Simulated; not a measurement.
Values are calculated unless marked as measured or tabulated.
All-electron atom: the copper ion Cu4+ in [Ar] 3d6.75 4s0.25 (fractional occupations, a model configuration). Level of theory: Dirac Kohn-Sham, PBEsol, spin-unpolarised, spherical densities, point nucleus; open shells are shared between the two j in proportion to 2j + 1 (a radial shooting solver on a logarithmic mesh with Libxc functionals).

Unscreened Slater integrals over Kohn-Sham orbitals (cm^-1). Large and small components are both included. Empty in this configuration: 4p1/2.

integral          value
F0(4s1/2,4s1/2)  104140
F0(4s1/2,3d5/2)  130360
G2(4s1/2,3d5/2)   14424
F0(4s1/2,3d3/2)  130440
G2(4s1/2,3d3/2)   14311
F0(4s1/2,3p3/2)  131880
G1(4s1/2,3p3/2)   10283
F0(4s1/2,4p1/2)   98058
G1(4s1/2,4p1/2)   66465
F0(3d5/2,3d5/2)  252810
F2(3d5/2,3d5/2)  119620
F4(3d5/2,3d5/2)   74949
F0(3d5/2,3d3/2)  253370
F2(3d5/2,3d3/2)  119860
G2(3d5/2,3d3/2)  119720
G4(3d5/2,3d3/2)   75012
F0(3d5/2,3p3/2)  261370
F2(3d5/2,3p3/2)  125180
G1(3d5/2,3p3/2)  153430
G3(3d5/2,3p3/2)   94181
F0(3d5/2,4p1/2)  118540
G3(3d5/2,4p1/2)   10297
F0(3d3/2,3d3/2)  253930
F2(3d3/2,3d3/2)  120100
F0(3d3/2,3p3/2)  261960
F2(3d3/2,3p3/2)  125410
G1(3d3/2,3p3/2)  153570
G3(3d3/2,3p3/2)   94275
F0(3d3/2,4p1/2)  118600
G1(3d3/2,4p1/2)   11247
F0(3p3/2,3p3/2)  272650
F2(3p3/2,3p3/2)  136650
F0(3p3/2,4p1/2)  119760
G2(3p3/2,4p1/2)  8393.3
F0(4p1/2,4p1/2)   93107

Timing: the run behind this took 0.11 s of wall time on one thread (processor not recorded).
